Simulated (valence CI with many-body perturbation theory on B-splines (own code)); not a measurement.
The numbers below are computed, except where a source is named.
# Energy levels of Bh²⁺

Level of theory: valence CI with perturbative core correlation (CI+MBPT): five valence electrons over a frozen Dirac-Fock core [Rn] 5f14, a basis of 7 s, 7 p, 8 d, 6 f, 4 g, 1 h functions for each j, with the one-electron correlation potential Σ1 (screened to all orders), the two-electron term Σ2, the three-electron term Σ3, Breit, model QED; selected single and double excitations, second order for the rest, scaled by the run's own slope (own B-spline code, finite nucleus).

No measured spectrum was set against this ion. As an estimate, terms of the open shell hold to 2 to 4 % of their energy, and close levels can change places; different configurations can be misplaced against each other by 1,000 to 8,000 cm⁻¹. Among the levels kept, up to 2400 cm⁻¹ of a level comes from second order outside the variational space, and about a tenth of that is noise between levels of different J, which matters for small intervals.

Levels 91 to 135 of 206, with energies above the lowest level, (6d3/2^4 7s) J=1/2. "Leading %" is the weight of the configuration and term that name the level; weights of strongly mixed levels are sums over their largest components and can fall short. In the jj column 3d3/2^4 stands for four electrons in 3d with j = 3/2.

| No. | Configuration | Term | J | E (eV) | Leading % | Second component | g | Leading jj |
| --- | --- | --- | --- | --- | --- | --- | --- | --- |
| 91 | 6d⁴7s | ²D | 5/2 | 7.466 | 38 | 12 % 6d⁵ ⁴D | 1.249 | 6d3/2^2 6d5/2^3 (24 %) |
| 92 | 6d⁵ | ²D | 3/2 | 7.580 | 22 | 19 % 6d⁴7s ⁴F | 0.811 | 6d3/2 6d5/2^3 7s (19 %) |
| 93 | 6d³7s7p | ⁶F° | 1/2 | 7.581 | 33 | 20 % 6d³7s7p ⁴D° | 0.059 | 6d3/2^3 7s 7p1/2 (46 %) |
| 94 | 6d⁴7s | ²F | 7/2 | 7.627 | 22 | 20 % 6d³7s² ²F | 1.174 | 6d3/2 6d5/2^3 7s (30 %) |
| 95 | 6d⁵ | ⁴F | 9/2 | 7.719 | 25 | 16 % 6d³7s² ²G | 1.152 | 6d3/2^2 6d5/2^3 (34 %) |
| 96 | 6d²7s²7p | ⁴G° | 5/2 | 7.736 | 37 | 18 % 6d²7s²7p ²F° | 0.805 | 6d3/2^2 7s^2 7p1/2 (54 %) |
| 97 | 6d³7s7p | ⁶G° | 9/2 | 7.812 | 12 | 10 % 6d³7s7p ⁴H° | 1.134 | 6d3/2^2 6d5/2 7s 7p1/2 (46 %) |
| 98 | 6d⁵ | ²D | 3/2 | 7.828 | 30 | 25 % 6d⁴7s ⁴P | 1.082 | 6d3/2 6d5/2^3 7s (35 %) |
| 99 | 6d³7s7p | ⁶F° | 5/2 | 7.830 | 20 | 13 % 6d³7s7p ⁴D° | 1.223 | 6d3/2^2 6d5/2 7s 7p1/2 (50 %) |
| 100 | 6d⁴7s | ⁴F | 5/2 | 7.987 | 22 | 16 % 6d³7s² ²D | 1.149 | 6d3/2 6d5/2^3 7s (38 %) |
| 101 | 6d⁴7s | ²P | 3/2 | 8.004 | 45 | 16 % 6d³7s² ²D | 1.257 | 6d3/2 6d5/2^3 7s (40 %) |
| 102 | 6d⁴7s | ⁴F | 9/2 | 8.094 | 27 | 13 % 6d⁵ ²H | 1.183 | 6d5/2^4 7s (45 %) |
| 103 | 6d⁴7s | ⁴P | 1/2 | 8.108 | 55 | 13 % 6d⁵ ⁴P | 2.285 | 6d3/2 6d5/2^3 7s (38 %) |
| 104 | 6d⁵ | ²G | 7/2 | 8.124 | 51 | 23 % 6d⁴7s ²G | 0.951 | 6d3/2^2 6d5/2^3 (49 %) |
| 105 | 6d³7s7p | ⁶D° | 3/2 | 8.129 | 17 | 16 % 6d⁴7p ⁶F° | 1.267 | 6d3/2^2 6d5/2 7s 7p1/2 (40 %) |
| 106 | 6d⁵ | ²D | 5/2 | 8.179 | 25 | 12 % 6d⁴7s ²D | 1.186 | 6d3/2 6d5/2^3 7s (23 %) |
| 107 | 6d³7s7p | ⁶G° | 7/2 | 8.216 | 19 | 10 % 6d³7s7p ⁶F° | 1.143 | 6d3/2^2 6d5/2 7s 7p1/2 (33 %) |
| 108 | 6d⁴7s | ⁴P | 3/2 | 8.259 | 22 | 21 % 6d⁵ ²D | 1.153 | 6d3/2 6d5/2^3 7s (28 %) |
| 109 | 6d³7s7p | ⁶D° | 1/2 | 8.274 | 33 | 22 % 6d⁴7p ⁶F° | 1.757 | 6d3/2^2 6d5/2 7s 7p1/2 (50 %) |
| 110 | 6d⁵ | ²F | 5/2 | 8.337 | 23 | 12 % 6d³7s² ²D | 1.079 | 6d3/2 6d5/2^4 (40 %) |
| 111 | 6d³7s7p | ⁶D° | 7/2 | 8.376 | 12 | 7 % 6d³7s7p ⁴D° | 1.191 | 6d3/2^2 6d5/2 7s 7p1/2 (48 %) |
| 112 | 6d⁴7s | ²G | 9/2 | 8.384 | 52 | 15 % 6d⁵ ²G | 1.106 | 6d3/2 6d5/2^3 7s (47 %) |
| 113 | 6d⁴7s | ²P | 1/2 | 8.428 | 47 | 28 % 6d⁵ ²P | 0.954 | 6d3/2^2 6d5/2^2 7s (33 %) |
| 114 | 6d⁴7s | ²G | 7/2 | 8.461 | 54 | 8 % 6d⁵ ²F | 0.970 | 6d3/2 6d5/2^3 7s (55 %) |
| 115 | 6d³7s7p | ⁶G° | 9/2 | 8.480 | 18 | 12 % 6d³7s7p ⁶F° | 1.233 | 6d3/2^2 6d5/2 7s 7p1/2 (41 %) |
| 116 | 6d⁴7p | ⁴P° | 3/2 | 8.486 | 20 | 19 % 6d⁴7p ⁶D° | 1.653 | 6d3/2^3 6d5/2 7p1/2 (43 %) |
| 117 | 6d³7s7p | ⁶D° | 5/2 | 8.607 | 15 | 9 % 6d³7s7p ⁴G° | 1.186 | 6d3/2^2 6d5/2 7s 7p1/2 (57 %) |
| 118 | 6d⁵ | ⁴F | 7/2 | 8.609 | 31 | 19 % 6d⁵ ⁴D | 1.229 | 6d3/2 6d5/2^4 (62 %) |
| 119 | 6d²7s²7p | ⁴F° | 3/2 | 8.633 | 12 | 9 % 6d³7s7p ⁶G° | 0.977 | 6d3/2^2 6d5/2 7s 7p1/2 (33 %) |
| 120 | 6d⁵ | ²H | 11/2 | 8.695 | 61 | 20 % 6d⁵ ²I | 1.077 | 6d3/2 6d5/2^4 (87 %) |
| 121 | 6d⁴7s | ²D | 3/2 | 8.698 | 19 | 11 % 6d³7s² ²D | 1.017 | 6d3/2 6d5/2^4 (39 %) |
| 122 | 6d⁴7p | ⁶F° | 3/2 | 8.727 | 34 | 9 % 6d²7s²7p ⁴F° | 1.074 | 6d3/2^2 6d5/2^2 7p1/2 (36 %) |
| 123 | 6d⁴7p | ⁶F° | 1/2 | 8.736 | 21 | 13 % 6d³7s7p ⁴D° | 0.866 | 6d3/2^2 6d5/2^2 7p1/2 (30 %) |
| 124 | 6d³7s7p | ⁴G° | 11/2 | 8.787 | 29 | 14 % 6d³7s7p ⁴H° | 1.223 | 6d3/2^2 6d5/2 7s 7p1/2 (66 %) |
| 125 | 6d⁴7p | ⁶F° | 5/2 | 8.797 | 41 | 7 % 6d³7s7p ⁴G° | 1.137 | 6d3/2^2 6d5/2^2 7p1/2 (46 %) |
| 126 | 6d⁴7s | ²D | 5/2 | 8.861 | 32 | 23 % 6d³7s² ²D | 1.136 | 6d3/2 6d5/2^3 7s (26 %) |
| 127 | 6d³7s7p | ⁴I° | 9/2 | 9.053 | 23 | 22 % 6d³7s7p ²H° | 1.026 | 6d3/2^2 6d5/2 7s 7p1/2 (70 %) |
| 128 | 6d⁴7p | ⁴H° | 7/2 | 9.054 | 8 | 7 % 6d³7s7p ⁴H° | 1.074 | 6d3/2^3 6d5/2 7p1/2 (35 %) |
| 129 | 6d³7s7p | ⁶D° | 1/2 | 9.059 | 20 | 18 % 6d⁴7p ⁶D° | 2.198 | 6d3/2 6d5/2^2 7s 7p1/2 (28 %) |
| 130 | 6d⁴7s | ²F | 5/2 | 9.063 | 55 | 14 % 6d³7s² ²F | 0.985 | 6d3/2 6d5/2^3 7s (53 %) |
| 131 | 6d³7s7p | ⁶F° | 3/2 | 9.063 | 18 | 11 % 6d³7s7p ⁶P° | 1.478 | 6d3/2^2 6d5/2 7s 7p1/2 (54 %) |
| 132 | 6d⁵ | ²S | 1/2 | 9.095 | 33 | 29 % 6d⁴7s ²S | 1.872 | 6d3/2 6d5/2^3 7s (34 %) |
| 133 | 6d⁵ | ²G | 7/2 | 9.106 | 36 | 26 % 6d⁴7s ²F | 1.028 | 6d3/2^2 6d5/2^3 (36 %) |
| 134 | 6d⁴7s | ²G | 9/2 | 9.178 | 42 | 36 % 6d⁵ ²G | 1.125 | 6d3/2 6d5/2^3 7s (37 %) |
| 135 | 6d³7s7p | ⁶P° | 5/2 | 9.189 | 14 | 12 % 6d⁴7p ⁶P° | 1.588 | 6d3/2^3 6d5/2 7p1/2 (27 %) |

Where two levels of one J and parity lie close, their mixing, g and order are uncertain.

The calculation behind this took 13 min of wall time on one thread of Intel Xeon at 2.3 GHz. The host was shared with other jobs, which can slow a run.
